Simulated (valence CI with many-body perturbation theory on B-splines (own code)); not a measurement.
The numbers below are computed, except where a source is named.
# A CI+MBPT run for Cm XXIV

The program does CI of the valence electrons with many-body perturbation theory for a frozen closed Dirac-Fock core.

Command, and the settings that its task file holds:

```sh
python run_cv.py task.json out
```

```
atom Cm  Z=96  mass_number=247  rms_radius_fm=5.8153
core [Xe] 4f14
valence 5s5
avg = 1
basis = S
breit = 1
cap = 10000
capref = 1200
cscale = 1
de = 0.0
dress = 0
eps = 2e-08
extrap = 1
h = 0.27
hh = 1
l2 = 3
lcore = 6
maxit = 60
n2 = 5
natural = 1
nlev = 21
nno = [3, 3, 3, 3, 1]
nroot = 26
nsp = [3, 3, 2, 2, 0]
pt2 = 1
qed = 1
rpa = 1
s1 = 1
s2 = 1
s3 = 1
screen = 1
tol = 2e-05
whole = 1
```

Task: What became of the run, and why?

Result: It gave no result: a shell was given more electrons than it holds. The program said: "a valence shell holds more than 4l+2 electrons".
